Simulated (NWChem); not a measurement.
```
       SMILES  formula  geometry optimised at
-  ----------  -------  ---------------------
A  F[SiH](F)I   SiHIF2          PBE0/def2-SVP
B  F[SiH](F)F    SiHF3          PBE0/def2-SVP
C    F[SiH2]F   SiH2F2          PBE0/def2-SVP
D   [F][GeH3]    GeH3F          PBE0/def2-SVP
```

**Question.** Rank by vertical ionisation energy (ΔSCF), lowest first, as NWChem gives it at CAM-B3LYP/def2-SVP; def2 core potentials past Kr.

**Answer.** A (10.75 eV), D (12.34 eV), C (12.76 eV), B (15.16 eV)
